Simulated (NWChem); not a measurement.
|  | SMILES | formula | geometry optimised at |
|---|---|---|---|
| A | [F][Mg][CH](C)C | C3H7FMg | B3LYP/6-31G* (spherical d) |
| B | [BeH][CH3] | CH4Be | PBE-D3(BJ)/def2-SVP |
| C | C[NH][AlH][Cl] | CH5AlClN | PBE-D3(BJ)/def2-SVP |
| D | O[SiH](F)F | SiH2OF2 | PBE0/def2-SVP |

Question: Rank by static isotropic polarisability, lowest first, as NWChem gives it at B3LYP/6-31+G*. Flexible species stand in one conformer each, which need not be the lowest.

Answer: D (25.7 bohr³), B (28.3 bohr³), C (56.6 bohr³), A (61.1 bohr³)
